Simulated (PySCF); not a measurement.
Computed with PBE-D3(BJ)/def2-TZVP // PBE0-D3(BJ)/def2-SVP (PySCF). All species are isolated molecules in the gas phase. One relaxed conformer stands for a flexible species; it need not be the lowest. Excitations are Tamm–Dancoff values on a coarser integration grid. The basis has no diffuse functions, so Rydberg states are missing or too high.

Reference species (SMILES): `[N](C)([In]([N](C)C)[N](C)C)C` (neutral, multiplicity 1).

```yaml
HOMO: -4.39 eV
T1 excitation (TDA): 2.62 eV
```

Changed species: `C[N](C)[In]([I])[I]` (C–N–In–I torsion 180°) (2 of 3 N(CH3)2 replaced by I; the reference has 0 of 3 N(CH3)2 replaced by I).

Predict the effect on the HOMO and T1 excitation (TDA).

the HOMO decreases by 0.89 eV, to -5.28 eV; the T1 excitation (TDA) falls by 0.61 eV, to 2.01 eV.
